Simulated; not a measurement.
Species: At XXXVI. Configuration: [Kr] 4d10 4f4. Method: non-relativistic Kohn-Sham, LB94 model potential, spin-polarised, spherical densities, point nucleus; open shells are filled with parallel spins first (spin-orbit coupling, left out, can overturn this in heavy ions); relativity is left out, which matters for an element this heavy; computed with a radial shooting solver on a logarithmic mesh with Libxc functionals.

Radial electron density D(r) = 4 pi r^2 rho(r):

| r (bohr) | D(r) (e/bohr) | spin D(r) |
|---|---|---|
| 0.0008493 | 3.467 | -0.00000332 |
| 0.0009653 | 4.392 | -0.00000420 |
| 0.001088 | 5.467 | -0.00000523 |
| 0.001227 | 6.788 | -0.00000648 |
| 0.001384 | 8.403 | -0.00000802 |
| 0.00156 | 10.37 | -0.00000988 |
| 0.001759 | 12.74 | -0.0000121 |
| 0.001983 | 15.59 | -0.0000148 |
| 0.002236 | 18.99 | -0.0000180 |
| 0.002541 | 23.29 | -0.0000220 |
| 0.002865 | 28.03 | -0.0000263 |
| 0.00323 | 33.49 | -0.0000313 |
| 0.003642 | 39.71 | -0.0000368 |
| 0.004107 | 46.67 | -0.0000428 |
| 0.00463 | 54.31 | -0.0000491 |
| 0.005221 | 62.51 | -0.0000555 |
| 0.005886 | 71.06 | -0.0000616 |
| 0.00669 | 80.25 | -0.0000672 |
| 0.007543 | 88.53 | -0.0000708 |
| 0.008505 | 96.04 | -0.0000720 |
| 0.009589 | 102.3 | -0.0000699 |
| 0.01081 | 106.9 | -0.0000635 |
| 0.01219 | 109.5 | -0.0000521 |
| 0.01374 | 110.0 | -0.0000350 |
| 0.0155 | 108.6 | -0.0000116 |
| 0.01761 | 105.8 | 0.0000214 |
| 0.01986 | 103.1 | 0.0000638 |
| 0.02239 | 101.5 | 0.000129 |
| 0.02525 | 102.5 | 0.000248 |
| 0.02846 | 107.0 | 0.000495 |
| 0.03209 | 115.3 | 0.00104 |
| 0.03618 | 126.6 | 0.00227 |
| 0.0408 | 138.9 | 0.00497 |
| 0.04637 | 150.0 | 0.0113 |
| 0.05228 | 155.6 | 0.0239 |
| 0.05895 | 155.2 | 0.0491 |
| 0.06646 | 149.1 | 0.0979 |
| 0.07494 | 140.3 | 0.189 |
| 0.08449 | 133.1 | 0.354 |
| 0.09526 | 131.1 | 0.638 |
| 0.1074 | 135.1 | 1.11 |
| 0.1221 | 142.1 | 1.89 |
| 0.1376 | 144.7 | 2.99 |
| 0.1552 | 137.8 | 4.48 |
| 0.175 | 120.6 | 6.36 |
| 0.1973 | 98.49 | 8.48 |
| 0.2224 | 80.15 | 10.6 |
| 0.2508 | 72.17 | 12.3 |
| 0.2828 | 74.27 | 13.2 |
| 0.3214 | 79.77 | 12.9 |
| 0.3624 | 79.06 | 11.5 |
| 0.4086 | 68.56 | 9.16 |
| 0.4606 | 50.68 | 6.52 |
| 0.5194 | 31.46 | 4.08 |
| 0.5856 | 16.18 | 2.21 |
| 0.6603 | 6.793 | 1.01 |
| 0.7444 | 2.285 | 0.387 |
| 0.8461 | 0.5470 | 0.110 |
| 0.954 | 0.1088 | 0.0262 |
| 1.076 | 0.01614 | 0.00476 |
| 1.213 | 0.001738 | 0.000632 |

D(r) has 4 maxima, at r = 0.0133, 0.0549, 0.135, 0.340 bohr, and minima at 0.0229, 0.0930, 0.257 bohr, inside which lie 1.93, 11.56, 30.04 electrons.

Run time: the calculation behind this took 0.29 s of wall time on one thread (processor not recorded).
